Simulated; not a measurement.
A set of 12 reactions (group exchange), with CCSD(T)/CBS values in kJ/mol:

```
                                                                     reaction      ΔE
                 `N[SiH]([SiH3])Br` + `[SnH4]` → `N[SiH]([SiH3])[SnH3]` + HBr    82.6
                  `C#CN[AsH][SiH3]` + `C#CCOC` → `CO[AsH][SiH3]` + `C#CCNC#C`   -16.3
                            `[SeH]C1CC=N1` + `OCO` → `OC(O)[SeH]` + `C1=NCC1`    17.9
                         `[CH3][AlH][BH]N` + GeH₄ → `[CH3][AlH][GeH3]` + `BN`   -66.8
                          `C[CH](N)[GaH2]` + `CCO` → `C[CH](O)[GaH2]` + `CCN`    -0.5
                        `NC[SeH]` + `[Cl][GeH3]` → `[Cl][GeH2][SeH]` + CH₃NH₂  -100.2
  `[CH3][AlH][NH][AlH2]` + `C#COCCS` → `C#CO[CH2][AlH][CH3]` + `[AlH2][NH]CS`   131.7
`CB(N)[SiH2][SiH3]` + `O=[CH][GeH3]` → `[CH3][GeH2][CH]=O` + `NB[SiH2][SiH3]`     8.1
                      `ClB[CH2][SnH3]` + `CCBO` → `CCB(O)BCl` + `[CH3][SnH3]`    60.3
                                 `NC[SeH]` + `CN[SiH3]` → `CN[SiH2]CN` + H₂Se   -36.3
                 `ClCC1=CN1` + `[NH2][AlH2]` → `[NH2][AlH][CH2]Cl` + `C1=CN1`   -17.0
                       `C[Se]C(F)(F)F` + `C=C=O` → `FC(F)(F)[SeH]` + `CC=C=O`    12.8
```

Gas-phase electronic energies from the program, PBE0-D4/def2-TZVP geometries. CCSD(T)/CBS is the MP2 limit (def2-TZVPP, def2-QZVPP) plus CCSD(T) − MP2 in def2-TZVPP, frozen cores. This one scheme is used for every species. Functionals use def2-TZVPP. B3LYP here is the variant with VWN-RPA as its local correlation; programs differ in this. Elements past krypton have def2 core potentials. For As, Br, Ga, Ge, Se, Sn outer-core shells are correlated without core-valence functions, which leaves a few kJ/mol of doubt a bond. Scalar relativity is left out up to krypton. Each species was taken in one conformer, which may not be the lowest. Close contacts that the SMILES don't draw, and that count in the energies: Ga···N 2.54 Å in `C[CH](N)[GaH2]`; Ga···O 2.32 Å in `C[CH](O)[GaH2]`; Cl···Al 2.70 Å in `[NH2][AlH][CH2]Cl`.

Q: Give the mean, mean absolute and largest difference (level minus CCSD(T)/CBS, kJ/mol) for: PBE-D4, PBE0-D4, ωB97X-V, ωB97M-V, B2PLYP, PBE, B3LYP, HF/def2-TZVPP, MP2/def2-TZVPP, SCS-MP2/def2-TZVPP, CCSD/def2-TZVPP, CCSD(T)/def2-TZVPP, HF/CBS(def2), CCSD/CBS(def2). (Best estimate.)

A: The calculation gave: 
```json
{"level": "PBE-D4", "mean": "-1.7", "mean absolute": "5.7", "largest": "-22.4"}
{"level": "PBE0-D4", "mean": "-1.0", "mean absolute": "3.8", "largest": "-14.9"}
{"level": "ωB97X-V", "mean": "0.0", "mean absolute": "3.3", "largest": "6.9"}
{"level": "ωB97M-V", "mean": "-0.2", "mean absolute": "2.8", "largest": "8.4"}
{"level": "B2PLYP", "mean": "1.2", "mean absolute": "2.2", "largest": "6.4"}
{"level": "PBE", "mean": "-1.6", "mean absolute": "5.7", "largest": "-19.8"}
{"level": "B3LYP", "mean": "0.6", "mean absolute": "2.7", "largest": "-7.8"}
{"level": "HF/def2-TZVPP", "mean": "4.0", "mean absolute": "6.9", "largest": "22.8"}
{"level": "MP2/def2-TZVPP", "mean": "2.3", "mean absolute": "3.2", "largest": "6.8"}
{"level": "SCS-MP2/def2-TZVPP", "mean": "2.5", "mean absolute": "3.6", "largest": "7.6"}
{"level": "CCSD/def2-TZVPP", "mean": "1.0", "mean absolute": "2.3", "largest": "5.3"}
{"level": "CCSD(T)/def2-TZVPP", "mean": "0.6", "mean absolute": "1.7", "largest": "2.8"}
{"level": "HF/CBS(def2)", "mean": "4.3", "mean absolute": "6.7", "largest": "22.4"}
{"level": "CCSD/CBS(def2)", "mean": "0.4", "mean absolute": "1.1", "largest": "5.7"}
```

The largest T1 diagnostic in the set is 0.016, for `C=C=O` (customary mark 0.02).

CCSD(T)/CBS is a level of theory with its own doubt, and the functionals carry their triple-zeta basis error, so these figures describe this set and don't rank the functionals.

Wall times of runs on species here (2 to 15 atoms): PBE-D4/def2-TZVPP single point (47 runs), 0.55 to 8.5 s each on 2 to 4 threads; B97M-V/def2-TZVPP single point (38 runs), 1.4 to 19 s each on 2 to 4 threads; wB97M-V/def2-TZVPP single point (47 runs), 1.5 to 27 s each on 2 to 4 threads; CCSD(T)/def2-QZVPP single point (9 runs), 3.1 to 77 s each on 2 threads, plus one NVIDIA H100 GPU for 3 of the runs; PBE0-D4/def2-TZVP relaxation (47 runs), 2.5 s to 2.6 min each on 2 to 4 threads, plus one NVIDIA H100 GPU for 2 of the runs; PBE0-D4/def2-TZVP vibrational analysis (38 runs), 3.5 s to 13 min each on 2 to 4 threads, plus one NVIDIA H100 GPU for 2 of the runs. They ran on various AMD EPYC, Arm Neoverse and Intel Xeon processors (where recorded). Some hosts and some GPUs were shared, so the times are rough. The program was a development build.
